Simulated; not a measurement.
Task: These are the eigenvalues of the occupied orbitals of an atom or ion with whole-number occupations (hartree). Calculated with a radial shooting solver on a logarithmic mesh with Libxc functionals: scalar-relativistic Kohn-Sham, PBEsol, spin-polarised, spherical densities, finite nucleus; Fermi nuclear charge, rms radius of each element as measured or else 0.836 A^(1/3) + 0.57 fm.

1s up: -5368.899
1s down: -5368.893
2s up: -1143.344
2s down: -1143.155
2p up: -945.0401
2p down: -944.8709
3s up: -388.9630
3s down: -388.8518
3p up: -334.3983
3p down: -334.2749
3d up: -294.3397
3d down: -294.1674
4s up: -182.5663
4s down: -182.0795
4p up: -162.6356
4p down: -162.1563
4d up: -146.7056

Which element is it, and in what charge state? The configuration may be excited. Open shells, if any, are filled with parallel spins first.

Result: Z = 100, fermium, charge +61: Fm61+ in [Kr] 4d3. The list shows which subshells hold electrons but not how many an open one holds; the 1s level, -5368.9 hartree, gives Z - s = 103.6 by -(Z - s)^2/2, which with screening and relativity narrows Z to a few neighbours, and the depths of the outer levels then fix element, charge and occupations together.

Run time: the run behind this took 0.19 s on one thread (processor not recorded).
